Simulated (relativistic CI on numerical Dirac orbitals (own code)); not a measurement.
## U III: what numerical and physical settings do to a radial Dirac CI calculation

Reference input:

```
atom U  Z=92  charge=2  electrons=90
nucleus A=238  rms_radius_fm=5.8571
hamiltonian dirac-coulomb  breit=on  qed=on  c_scale=1
orbitals kli  potential=per-configuration
slater_scale 1
correlation none
mixing on
grid step=0.0125 r_max=86.5
scf mixing=0.4 start=green max_iterations=150 tolerance=2e-08 node_fill=0.05
configurations
  [Rn] 5f4
end
```

Computed lowest total energy -27987.66418 Ha, first excitation 2398.0 cm⁻¹, 13 SCF steps. Runs with settings changed; * marks those that are bad on purpose (the QED terms keep the true α when c is scaled):

```tsv
Changed	Outcome	Lowest level	ΔE (Ha)	First excitation (cm⁻¹)	SCF steps	Message
QED terms off, start potential previous, Slater scale 0.5	converged	5f4 5I_4	-26.4	2798.4	12	
Breit term off, speed of light × 1.25	converged	5f4 5I_4	963	1755.8	13	
node fill of the KLI weights 50 *	converged	5f4 5I_4	1.75	6109.6	16
```

With so few configurations and no correlation, terms lie too far apart (by 10 to 50 % near neutrality), their order can be wrong, and levels of other configurations are missing.
